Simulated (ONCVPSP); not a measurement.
**Pseudopotential generation for Pb (Z = 82): ONCV, LDA (Perdew-Wang 92), fully relativistic.**

| Item | Value |
| --- | --- |
| Element | Pb (Z = 82) |
| Generator | ONCVPSP 4.0.1 |
| Type | optimised norm-conserving Vanderbilt (ONCV) |
| Functional | LDA (Perdew-Wang 92) |
| Relativity | fully relativistic |
| Frozen core | [Xe] |
| Valence charge | 28 |
| Reference configuration | 4f14 5d10 6s1.5 6p2.5 |
| Partial waves | 6s: rc 1.65 bohr, ncon 4, nbas 9, qcut 3.8 1/bohr, 2 projectors, debl 2.1 Ha; 6p: rc 2.70 bohr, ncon 4, nbas 8, qcut 3 1/bohr, 2 projectors, debl 3.4 Ha; 5d: rc 2.00 bohr, ncon 5, nbas 10, qcut 9.4 1/bohr, 2 projectors, debl 4 Ha; 4f: rc 0.70 bohr, ncon 3, nbas 7, qcut 24.1 1/bohr, local |
| Local potential | the f channel |
| Core correction | Teter function, parameters optimised by the program |

Open shells are filled in proportion to 2j + 1.

(1) Does the generator finish with these settings?

Answers

(1) No. ONCVPSP 4.0.1 stopped with "optimize: ERROR ps0norm > uunorm, code will stop": the continuity conditions at rc already need more norm inside rc than the all-electron wave has, so norm conservation cannot be met. It happened in the s channel.

Timing: the ONCVPSP run behind this lasted 0.43 s of wall time on one thread (processor not recorded).
